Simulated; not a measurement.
Reactions of `P[SiH2][SeH]`.

Program: an electronic-structure code. Geometries: PBE0-D4/def2-TZVP. ΔE: electronic, gas phase. CCSD(T)/CBS is the MP2 limit (def2-TZVPP, def2-QZVPP) plus CCSD(T) − MP2 in def2-TZVPP, frozen cores. This one scheme is used for every species. DFT in def2-TZVPP. For Ge, Se outer-core shells are correlated without core-valence functions, which leaves a few kJ/mol of doubt a bond. Scalar relativity is left out up to krypton. One conformer a species, not always the lowest.

```json
{"reaction": "`P[SiH2][SeH]` + `[F][GeH]([F])[Cl]` → `[F][Ge]([F])([Cl])[SeH]` + `[SiH3]P`", "ωB97X-V (eV)": "0.06"}
{"reaction": "`P[SiH2][SeH]` + `C=NC` → `C=NC[SeH]` + `[SiH3]P`", "ωB97X-V (eV)": "1.11"}
{"reaction": "`P[SiH2][SeH]` + `N#CB(Cl)Cl` → `ClB(Cl)[SeH]` + `N#C[SiH2]P`", "ωB97X-V (eV)": "-0.07"}
{"reaction": "`P[SiH2][SeH]` + CH₃NH₂ → `CNP` + `[SiH3][SeH]`", "ωB97X-V (eV)": "0.44"}
{"reaction": "`P[SiH2][SeH]` + `PBS` → `PBSP` + `[SiH3][SeH]`", "ωB97X-V (eV)": "0.23"}
{"reaction": "`P[SiH2][SeH]` + `CCl` → `P[SiH2]CCl` + H₂Se", "ωB97X-V (eV)": "0.71"}
{"reaction": "`P[SiH2][SeH]` + `C#C[SiH2]CO` → `C#C[SiH2]P` + `OC[SiH2][SeH]`", "ωB97X-V (eV)": "0.05"}
{"reaction": "`P[SiH2][SeH]` + PH₃ → `P[SeH]` + `[SiH3]P`", "ωB97X-V (eV)": "0.48"}
{"reaction": "`P[SiH2][SeH]` + H₂Se → `[SeH][SiH2][SeH]` + PH₃", "ωB97X-V (eV)": "-0.43"}
{"reaction": "`P[SiH2][SeH]` + `C[O][GeH]([F])[F]` → `C[O][Ge]([F])([F])[SeH]` + `[SiH3]P`", "ωB97X-V (eV)": "0.06"}
```

Question: Give the CCSD(T)/CBS values in the same order. (An estimate is asked.)

Answer: the program gave: 0.09, 1.14, -0.09, 0.50, 0.23, 0.74, 0.05, 0.51, -0.46, 0.10 eV.

Largest T1 diagnostic: 0.016, for `PBSP`.

Wall times of runs on species here (3 to 11 atoms): PBE0-D4/def2-TZVPP single point (25 runs), 0.56 to 5.5 s each on 2 to 4 threads, plus one NVIDIA H100 GPU for one of the runs; PBE0-D4/def2-TZVP vibrational analysis (24 runs), 4.5 s to 4.2 min each on 2 to 4 threads. They ran on various AMD EPYC, Arm Neoverse and Intel Xeon processors (where recorded). Some hosts and some GPUs were shared, and the program was a development build.
